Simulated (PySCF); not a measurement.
Computed structure and properties of Hf2O2(CH3)4

System: Hf2O2(CH3)4 (singlet); start: displaced along the imaginary mode (C2). Method: PySCF 2.14.0, RKS PBE0, Hf def2-SVP with ECP60, O def2-SVP, C def2-SVP, H def2-SVP; non-relativistic Hamiltonian with scalar-relativistic core potentials where named; density fitting; no spin-orbit coupling.

Input of the relaxation:

```python
mol = gto.M(atom='''
Hf     0.00000    -0.00000     1.48386
Hf    -0.00000     0.00000    -1.48473
O      1.29424     0.00660     0.00058
O     -1.29424    -0.00660     0.00058
C     -0.00866     1.87422     2.71169
H     -0.01073     2.80182     2.11261
H     -0.89604     1.92058     3.37219
H      0.87664     1.92621     3.37457
C      0.00866    -1.87422     2.71169
H      0.01073    -2.80182     2.11261
H      0.89604    -1.92058     3.37219
H     -0.87664    -1.92621     3.37457
C     -0.00208     1.87649    -2.70807
H     -0.24813     1.63689    -3.78932
H     -0.75979     2.63727    -2.34657
H      1.01112     2.38592    -2.69822
C      0.00208    -1.87649    -2.70807
H      0.24813    -1.63689    -3.78932
H      0.75979    -2.63727    -2.34657
H     -1.01112    -2.38592    -2.69822''',
    basis={'Hf': 'def2-SVP', 'O': 'def2-SVP', 'C': 'def2-SVP', 'H': 'def2-SVP'},
    ecp={'Hf': 'def2-SVP'},
    charge=0, spin=0)
mf = dft.RKS(mol, xc='PBE0')
mf.grids.atom_grid = (50, 194)
mf = mf.density_fit()  # fitting sets: Hf def2-universal-JKFIT, O def2-universal-JKFIT, C def2-universal-JKFIT, H def2-universal-JKFIT
mf.conv_tol = 1e-08; mf.max_cycle = 55
mf.kernel(dm0)  # dm0: converged density of the start geometry
# quasi-Newton relaxation in Cartesian coordinates to a largest gradient under 0.00045 Eh/bohr, steps kept in the point group
```

Run from Python with OMP_NUM_THREADS=4; the lines above give its settings. Where DIIS fails, smearing, a level shift and second-order steps follow.
It took 83 s on 4 threads of Arm Neoverse V1, on a shared host, from the converged density of the start.

Course of the relaxation:

```
step  energy above end (eV)  largest force component within the symmetry (eV/Å)
   0                 0.0754                                               0.797
   1                 0.0002                                               0.019
   2                 0.0001                                               0.016
   3                 0.0000                                               0.012
```

Relaxed geometry (C2):

```xyz
20

Hf    0.0000    0.0000    1.4841
Hf    0.0000    0.0000   -1.4835
O     1.2940    0.0066    0.0010
O    -1.2940   -0.0066    0.0010
C    -0.0093    1.8746    2.7116
H    -0.0117    2.8028    2.1134
H    -0.8968    1.9199    3.3721
H     0.8759    1.9262    3.3746
C     0.0093   -1.8746    2.7116
H     0.0117   -2.8028    2.1134
H     0.8968   -1.9199    3.3721
H    -0.8759   -1.9262    3.3746
C    -0.0019    1.8772   -2.7075
H    -0.2486    1.6540   -3.7639
H    -0.7343    2.6284   -2.3607
H     0.9841    2.3783   -2.7118
C     0.0019   -1.8772   -2.7075
H     0.2486   -1.6540   -3.7639
H     0.7343   -2.6284   -2.3607
H    -0.9841   -2.3783   -2.7118
```

```csv
contact,Å
Hf1–O3 (O),1.968
Hf1–O4 (O),1.968
Hf1–C5 (CH3),2.241
Hf1–C9 (CH3),2.241
Hf2–C13 (CH3),2.241
Hf2–C17 (CH3),2.241
```

On the finer grid (75, 302):

```yaml
HOMO: -7.14 eV
LUMO: -1.13 eV
Dipole_about_the_centre_of_mass: 0.02 D
Set_of_Mulliken_populations_of_Hf1_outside_the_core_potential: s 2.49, p 6.18, d 1.90, f 0.14
D3_BJ_dispersion_energy_not_in_the_energies: -0.412 eV
```

```json
{"atom": "Hf1", "Mulliken (e)": "1.27", "Löwdin (e)": "0.49", "spin (e)": "0.00"}
{"atom": "Hf2", "Mulliken (e)": "1.25", "Löwdin (e)": "0.49", "spin (e)": "0.00"}
{"atom": "O3", "Mulliken (e)": "-0.60", "Löwdin (e)": "-0.18", "spin (e)": "0.00"}
{"atom": "O4", "Mulliken (e)": "-0.60", "Löwdin (e)": "-0.18", "spin (e)": "0.00"}
{"atom": "C5", "Mulliken (e)": "-0.60", "Löwdin (e)": "-0.34", "spin (e)": "0.00"}
{"atom": "H6", "Mulliken (e)": "0.09", "Löwdin (e)": "0.06", "spin (e)": "0.00"}
{"atom": "H7", "Mulliken (e)": "0.09", "Löwdin (e)": "0.06", "spin (e)": "0.00"}
{"atom": "H8", "Mulliken (e)": "0.09", "Löwdin (e)": "0.06", "spin (e)": "0.00"}
{"atom": "C9", "Mulliken (e)": "-0.60", "Löwdin (e)": "-0.34", "spin (e)": "0.00"}
{"atom": "H10", "Mulliken (e)": "0.09", "Löwdin (e)": "0.06", "spin (e)": "0.00"}
{"atom": "H11", "Mulliken (e)": "0.09", "Löwdin (e)": "0.06", "spin (e)": "0.00"}
{"atom": "H12", "Mulliken (e)": "0.09", "Löwdin (e)": "0.06", "spin (e)": "0.00"}
{"atom": "C13", "Mulliken (e)": "-0.60", "Löwdin (e)": "-0.34", "spin (e)": "0.00"}
{"atom": "H14", "Mulliken (e)": "0.09", "Löwdin (e)": "0.06", "spin (e)": "0.00"}
{"atom": "H15", "Mulliken (e)": "0.09", "Löwdin (e)": "0.06", "spin (e)": "0.00"}
{"atom": "H16", "Mulliken (e)": "0.09", "Löwdin (e)": "0.06", "spin (e)": "0.00"}
{"atom": "C17", "Mulliken (e)": "-0.60", "Löwdin (e)": "-0.34", "spin (e)": "0.00"}
{"atom": "H18", "Mulliken (e)": "0.09", "Löwdin (e)": "0.06", "spin (e)": "0.00"}
{"atom": "H19", "Mulliken (e)": "0.09", "Löwdin (e)": "0.06", "spin (e)": "0.00"}
{"atom": "H20", "Mulliken (e)": "0.09", "Löwdin (e)": "0.06", "spin (e)": "0.00"}
```

No frequency check is given here. The steps kept the symmetry C2 of the start, so a lower state may lie off it.

Rigid scan of O along the line from its metal, all other atoms held (where the atom bridges, its other bond changes as well):

distance to O3 (Å), energy (eV) and a bar:
```
     1.67      1.565 ##############################
     1.77      0.588 ###########
     1.87      0.125 ##
     1.97      0.000 
     2.07      0.093 ##
```

Taking off one CH3 (charge -1, singlet; the rest: singlet) in vacuum, both parts rigid, costs 10.79 eV; the small basis without counterpoise inflates it. Most of it is the attraction of opposite charges; other ways to part are cheaper, and one spin state was tried for the rest.

One start shape was tried, so this needn't be the lowest isomer.
